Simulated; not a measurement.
The numbers below are computed, except where a source is named.
Species: Pu. Configuration: [Rn] 5f6 7s2. Code: a radial shooting solver on a logarithmic mesh with Libxc functionals. Model: scalar-relativistic Kohn-Sham, MS2 meta-GGA, spin-polarised, spherical densities, finite nucleus; open shells are filled with parallel spins first (spin-orbit coupling, left out, can overturn this in heavy ions); meta-GGA in the generalised Kohn-Sham scheme; Fermi nuclear charge, rms radius 5.8948 fm. Some entries of the table are withheld. Estimate them.

| orbital | occ. | eigenvalue (Ry) | <1/r> (bohr^-1) | <r^2> (bohr^2) |
|---|---|---|---|---|
| 1s up | 1 | -8984.884 | 127.5 | 0.0002463 |
| 1s down | 1 | -8984.884 | 127.5 | 0.0002463 |
| 2s up | 1 | -1694.837 | 30.08 | 0.003666 |
| 2s down | 1 | -1694.835 | 30.08 | 0.003666 |
| 2p up | 3 | -1397.659 | 24.83 | 0.003316 |
| 2p down | 3 | -1397.657 | 24.83 | 0.003316 |
| 3s up | 1 | -431.2185 | 11.07 | 0.02347 |
| 3s down | 1 | -431.1886 | 11.07 | 0.02346 |
| 3p up | 3 | -348.9835 | 9.599 | 0.02539 |
| 3p down | 3 | -348.9478 | 9.600 | 0.02538 |
| 3d up | 5 | -279.8037 | 8.879 | 0.02120 |
| 3d down | 5 | -279.7724 | 8.880 | 0.02120 |
| 4s up | 1 | -111.4434 | 4.834 | 0.1078 |
| 4s down | 1 | -111.4209 | 4.833 | 0.1078 |
| 4p up | 3 | -84.55090 | 4.236 | 0.1264 |
| 4p down | 3 | -84.53089 | 4.235 | 0.1264 |
| 4d up | 5 | -58.19775 | 3.825 | 0.1377 |
| 4d down | 5 | -58.17066 | 3.825 | 0.1376 |
| 4f up | 7 | -30.63920 | 3.482 | 0.1355 |
| 4f down | 7 | -30.59319 | 3.483 | 0.1353 |
| 5s up | 1 | -24.82933 | 2.185 | 0.4587 |
| 5s down | 1 | -24.71258 | 2.190 | 0.4570 |
| 5p up | 3 | -16.49919 | 1.882 | 0.5846 |
| 5p down | 3 | -16.33934 | 1.889 | 0.5811 |
| 5d up | 5 | -7.88102 | 1.567 | 0.8099 |
| 5d down | 5 | -7.66129 | 1.575 | 0.8048 |
| 6s up | 1 | -3.66913 | (1) | 2.244 |
| 6s down | 1 | -3.44718 | (2) | 2.302 |
| 6p up | 3 | (3) | 0.7287 | 3.530 |
| 6p down | 3 | (4) | 0.7140 | 3.665 |
| 7s up | 1 | -0.29815 | 0.3085 | 18.60 |
| 7s down | 1 | -0.26470 | 0.2841 | 21.39 |
| 5f up | 6 | -0.22259 | 0.9709 | 2.543 |

Answer. 
(1) 6s up <1/r> (bohr^-1): 0.9293
(2) 6s down <1/r> (bohr^-1): 0.9158
(3) 6p up eigenvalue (Ry): -1.71591
(4) 6p down eigenvalue (Ry): -1.54846

The calculation behind this took 0.58 s of wall time on one thread (processor not recorded).
